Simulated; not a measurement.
A set of 12 reactions (group exchange), with CCSD(T)/CBS values in kJ/mol:

```json
{"reaction": "`CC(C)BO` + `BC` → `CBBO` + `CCC`", "ΔE": "24.3"}
{"reaction": "`[NH2][V](=[O])([F])[Cl]` + CH₄ → `[CH3][V](=[O])([F])[Cl]` + NH₃", "ΔE": "94.2"}
{"reaction": "`O[SiH](O)C#[C][GeH3]` + SiH₄ → `O[SiH](O)C#C[SiH3]` + GeH₄", "ΔE": "-16.4"}
{"reaction": "`C=C[SiH](F)[SiH2]F` + CH₄ → `C[SiH](F)[SiH2]F` + `C=C`", "ΔE": "5.9"}
{"reaction": "`FC1(F)O[CH]1[AlH2]` + `C#C[SiH2]F` → `C#C[SiH2][AlH2]` + `FC1OC1(F)F`", "ΔE": "206.9"}
{"reaction": "`[NH2][Ga]([OH])[OH]` + `BC` → `C[BH][Ga]([NH2])[OH]` + H₂O", "ΔE": "59.1"}
{"reaction": "`O[SiH2][SiH2]O` + `COC(=N)Cl` → `O[SiH2][SiH2]Cl` + `COC(=N)O`", "ΔE": "-56.5"}
{"reaction": "`[NH2][In]([NH2])[Br]` + `C=C(O)S` → `[NH2][In]([SH])[Br]` + `C=C(N)O`", "ΔE": "-90.2"}
{"reaction": "`C[SiH](C)[GeH3]` + `[AlH3]` → `C[SiH](C)[AlH2]` + GeH₄", "ΔE": "23.1"}
{"reaction": "`c1ccc(-c2ccccc2)cc1` + `[SnH3][c]1ccccc1` → `c1cc[c]([SnH2][c]2ccccc2)cc1` + `c1ccccc1`", "ΔE": "-6.1"}
{"reaction": "`B/C(N)=[CH]/[SnH3]` + `NB[SiH2]Cl` → `B[SiH](Cl)BN` + `N/C=[CH]/[SnH3]`", "ΔE": "32.3"}
{"reaction": "`[SiH3]SB1BC1` + CH₃SH → `B1BC1` + `[SiH3]SCS`", "ΔE": "103.4"}
```

Calculated with an electronic-structure code (gas phase, PBE0-D4/def2-TZVP geometries, no zero-point term in ΔE). CCSD(T)/CBS adds triple-zeta CCSD(T) − MP2 to the extrapolated MP2 energy (def2 sets, frozen cores). This one scheme is used for every species. Double bonds are as drawn, so ΔE can hold a change between cis and trans. Functionals use def2-TZVPP. B3LYP here is the variant with VWN-RPA as its local correlation; programs differ in this. def2 core potentials past Kr. For Br, Ga, Ge, In, Sn, V outer-core shells are correlated without core-valence functions, which leaves a few kJ/mol of doubt a bond. Scalar relativity is left out up to krypton. Each species was taken in one conformer, which may not be the lowest. Close contacts that the SMILES don't draw, and that count in the energies: H···B 1.43 Å in `B1BC1`.

(1) Give the mean, mean absolute and largest difference (level minus CCSD(T)/CBS, kJ/mol) for: PBE-D4, r2SCAN-D4, PBE0-D4, B3LYP-D4, ωB97X-V, B2PLYP, PBE, r2SCAN, B3LYP, HF/def2-TZVPP, SCS-MP2/def2-TZVPP, HF/def2-QZVPP, MP2/def2-QZVPP, CCSD/CBS(def2). (An estimate is asked.)

The largest T1 diagnostic in the set is 0.032, for `[NH2][V](=[O])([F])[Cl]` (customary mark 0.02).

CCSD(T)/CBS is a level of theory with its own doubt, and the functionals carry their triple-zeta basis error, so these figures describe this set and don't rank the functionals.

## Answers

(1) The calculation gave: 
```csv
level,mean,mean absolute,largest
PBE-D4,-4.9,9.6,-40.3
r2SCAN-D4,-1.5,7.7,-18.2
PBE0-D4,-5.4,9.0,-33.4
B3LYP-D4,-0.3,5.0,-11.8
ωB97X-V,-2.1,5.7,-17.4
B2PLYP,2.5,5.1,19.5
PBE,-5.3,9.8,-40.0
r2SCAN,-1.7,7.9,-18.1
B3LYP,-0.9,6.3,-11.4
HF/def2-TZVPP,-2.2,11.3,-30.6
SCS-MP2/def2-TZVPP,5.7,5.8,19.3
HF/def2-QZVPP,-2.0,11.3,29.3
MP2/def2-QZVPP,6.0,6.5,28.5
CCSD/CBS(def2),-1.6,2.6,-12.4
```

Wall-clock times of runs on species here (3 to 25 atoms): PBE-D4/def2-TZVPP single point (45 runs), 0.25 to 17 s each on 2 to 11 threads, plus one NVIDIA H100 GPU for 8 of the runs; B3LYP-D4/def2-TZVPP single point (45 runs), 0.25 to 19 s each on 2 to 11 threads, plus one NVIDIA H100 GPU for 8 of the runs; wB97X-V/def2-TZVPP single point (45 runs), 0.5 to 22 s each on 2 to 11 threads, plus one NVIDIA H100 GPU for 8 of the runs; CCSD(T)/def2-QZVPP single point (10 runs), 1.4 to 33 s each on 2 to 4 threads, plus one NVIDIA H100 GPU for 3 of the runs; PBE0-D4/def2-TZVP relaxation (45 runs), 0.8 s to 2.5 min each on 2 to 11 threads, plus one NVIDIA H100 GPU for 9 of the runs; PBE0-D4/def2-TZVP vibrational analysis (37 runs), 0.8 s to 5.3 min each on 2 to 4 threads, plus one NVIDIA H100 GPU for 3 of the runs. They ran on various AMD EPYC, Arm Neoverse and Intel Xeon processors (where recorded). Some hosts and some GPUs were shared, so the times are rough. The program was a development build.
